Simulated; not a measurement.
Spin polarisation of the 5f3 shell in U+. Start: [Rn] 5f(up 1.5, down 1.5) 7s2; electrons of 5f are moved from spin down to spin up, other shells keep equal spins. Calculated with a radial shooting solver on a logarithmic mesh with Libxc functionals: non-relativistic Kohn-Sham, PBEsol, spin-polarised, spherical densities, point nucleus.

| moment (Bohr magnetons) | E - E(0) (eV) | e(5f up) (eV) | e(5f down) (eV) | 7s down minus up (eV) |
|---|---|---|---|---|
| 0 | 0.000 | -17.745 | -17.745 | 0.000 |
| 0.75 | -0.083 | -17.960 | -17.516 | 0.037 |
| 1.5 | -0.333 | -18.162 | -17.274 | 0.073 |
| 2.25 | -0.749 | -18.351 | -17.019 | 0.110 |
| 3 | -1.332 | -18.527 | -16.749 | 0.147 |

At moment 3 the spin-polarisation energy is -1.332 eV and the 5f exchange splitting 1.779 eV, that is 0.593 eV per Bohr magneton; E = -I m^2/4 would give I = 0.592 eV.

Time and hardware: 5 timed runs behind this took 0.19 s of wall time each, on one thread (processor not recorded).
